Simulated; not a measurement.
`CB(F)C[SiH3]` + HI → `CB(F)CI` + SiH₄  (substitution at a C–Si bond)

Program: an electronic-structure code. Geometries: PBE0-D4/def2-TZVP. ΔE: electronic, gas phase. CBS: MP2 limit from def2 TZ/QZ plus the TZ coupled-cluster correction, frozen cores. This one scheme is used for every species. DFT in def2-TZVPP. B3LYP here is the variant with VWN-RPA as its local correlation; programs differ in this. HSE06 is defined as in plane-wave codes. def2 core potentials past Kr. For I outer-core shells are correlated without core-valence functions, which leaves a few kJ/mol of doubt a bond. Each species was taken in one conformer, which may not be the lowest.

| level | ΔE (kJ/mol) | difference from CCSD(T)/CBS |
| --- | --- | --- |
| PBE-D4 | 46.1 | 3.8 |
| revPBE-D4 | 44.3 | 2.0 |
| BLYP-D4 | 40.2 | -2.1 |
| r2SCAN-D4 | 50.1 | 7.8 |
| PBE0-D4 | 50.1 | 7.8 |
| B3LYP-D4 | 44.5 | 2.2 |
| r2SCANh-D4 | 51.0 | 8.7 |
| HSE06-D4 | 49.7 | 7.4 |
| BHLYP-D4 | 47.0 | 4.7 |
| CAM-B3LYP-D4 | 51.2 | 8.9 |
| ωB97X-V | 50.1 | 7.8 |
| ωB97M-V | 51.3 | 9.0 |
| B2PLYP | 44.8 | 2.5 |
| PBE-QIDH | 49.7 | 7.4 |
| revPBE | 44.6 | 2.3 |
| BLYP | 41.6 | -0.7 |
| r2SCAN | 49.8 | 7.5 |
| PBE0 | 50.4 | 8.1 |
| B3LYP | 45.7 | 3.4 |
| r2SCANh | 50.8 | 8.5 |
| r2SCAN0 | 52.1 | 9.8 |
| HSE06 | 50.0 | 7.7 |
| BHLYP | 49.0 | 6.7 |
| CAM-B3LYP | 51.7 | 9.4 |
| LC-ωPBE | 58.4 | 16.1 |
| RPA@PBE/def2-TZVPP | 39.2 | -3.1 |
| HF/def2-SVP | 53.3 | 11.0 |
| MP2/def2-SVP | 53.1 | 10.8 |
| CCSD/def2-SVP | 53.7 | 11.4 |
| CCSD(T)/def2-SVP | 52.1 | 9.8 |
| HF/def2-TZVPP | 47.2 | 4.9 |
| MP2/def2-TZVPP | 43.0 | 0.7 |
| SCS-MP2/def2-TZVPP | 40.9 | -1.4 |
| CCSD/def2-TZVPP | 47.4 | 5.1 |
| CCSD(T)/def2-TZVPP | 44.9 | 2.6 |
| HF/def2-QZVPP | 47.2 | 4.9 |
| MP2/def2-QZVPP | 41.5 | -0.8 |
| SCS-MP2/def2-QZVPP | 39.8 | -2.5 |
| MP2/CBS(def2) | 40.4 | -1.9 |
| CCSD/CBS(def2) | 44.8 | 2.5 |
| CCSD(T)/CBS | 42.3 | 0 |

Largest T1 diagnostic among the species: 0.012.

From BLYP to BHLYP (50 % exact exchange), in def2-TZVPP and without D4, ΔE moves by +7.5 kJ/mol. At CCSD(T), def2-SVP lies +9.8 kJ/mol from the extrapolated value and def2-TZVPP +2.6 kJ/mol.

CCSD(T)/CBS has its own doubt, a few kJ/mol and more with outer-core shells, so smaller differences from it don't rank the levels.

Wall times of runs on species here (2 to 13 atoms): BLYP-D4/def2-TZVPP single point (4 runs), 0.3 to 1.2 s each on 2 to 4 threads; BHLYP-D4/def2-TZVPP single point (4 runs), 0.35 to 2.4 s each on 2 to 4 threads; LC-wPBE/def2-TZVPP single point (2 runs), 1.6 s each on 4 threads; wB97X-V/def2-TZVPP single point (4 runs), 0.9 to 4 s each on 2 to 4 threads; CCSD(T)/def2-QZVPP single point (2 runs), 2.6 to 12 s each on 2 threads; PBE0-D4/def2-TZVP vibrational analysis (4 runs), 3.6 to 99 s each on 2 to 4 threads. They ran on Intel Xeon 6975P-C or Intel Xeon Platinum 8581C (where recorded). Some hosts were shared with other jobs. The program was a development build.
